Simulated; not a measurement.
Reactions of `C=C[Se]CC`.

Gas-phase electronic energies from the program, PBE0-D4/def2-TZVP geometries. CCSD(T)/CBS adds triple-zeta CCSD(T) − MP2 to the extrapolated MP2 energy (def2 sets, frozen cores). This one scheme is used for every species. For Ga, Se outer-core shells are correlated without core-valence functions, which leaves a few kJ/mol of doubt a bond. Scalar relativity is left out up to krypton. One conformer a species, not always the lowest.

```json
{"reaction": "`C=C[Se]CC` + `C=C[CH2][GaH][Cl]` → `C=CC[Se]C=C` + `C[CH2][GaH][Cl]`", "CCSD(T)/CBS(def2) (kJ/mol)": "?"}
{"reaction": "`C=C[Se]CC` + `C=CC` → `C=CC[Se]C=C` + `CC`", "CCSD(T)/CBS(def2) (kJ/mol)": "1"}
{"reaction": "`C=C[Se]CC` + `C[SiH3]` → `C=C[Se][SiH2]C` + `CC`", "CCSD(T)/CBS(def2) (kJ/mol)": "-97"}
{"reaction": "`C=C[Se]CC` + `BC=C` → `C=CBC=C` + `CC[SeH]`", "CCSD(T)/CBS(def2) (kJ/mol)": "?"}
{"reaction": "`C=C[Se]CC` + `OBO` → `CC[Se]B(O)O` + `C=C`", "CCSD(T)/CBS(def2) (kJ/mol)": "?"}
{"reaction": "`C=C[Se]CC` + H₂O → `C=C[Se]CO` + CH₄", "CCSD(T)/CBS(def2) (kJ/mol)": "47"}
{"reaction": "`C=C[Se]CC` + SiH₄ → `CC[Se][SiH3]` + `C=C`", "CCSD(T)/CBS(def2) (kJ/mol)": "-87"}
{"reaction": "`C=C[Se]CC` + `C=N` → `C=C[Se]C=N` + `CC`", "CCSD(T)/CBS(def2) (kJ/mol)": "-12"}
{"reaction": "`C=C[Se]CC` + `BNCO` → `BNCOC=C` + `CC[SeH]`", "CCSD(T)/CBS(def2) (kJ/mol)": "26"}
{"reaction": "`C=C[Se]CC` + CH₄ → `CC[Se]C` + `C=C`", "CCSD(T)/CBS(def2) (kJ/mol)": "21"}
```

(1) Fill in the missing values. (Best estimate.)

Largest T1 diagnostic: 0.013, for `BNCOC=C`.

## Answers

(1) Computed: `C=C[Se]CC` + `C=C[CH2][GaH][Cl]` → `C=CC[Se]C=C` + `C[CH2][GaH][Cl]`: +9.4 kJ/mol; `C=C[Se]CC` + `BC=C` → `C=CBC=C` + `CC[SeH]`: -56.1 kJ/mol; `C=C[Se]CC` + `OBO` → `CC[Se]B(O)O` + `C=C`: -82.5 kJ/mol.

Wall times of runs on species here (3 to 14 atoms): PBE0-D4/def2-TZVP relaxation (24 runs), 0.8 s to 2.5 min each on 2 to 4 threads, plus one NVIDIA H100 GPU for 4 of the runs; PBE0-D4/def2-TZVP vibrational analysis (16 runs), 0.8 s to 8.1 min each on 2 to 4 threads. They ran on various AMD EPYC, Arm Neoverse and Intel Xeon processors (where recorded). Some hosts and some GPUs were shared with other jobs. The program was a development build.
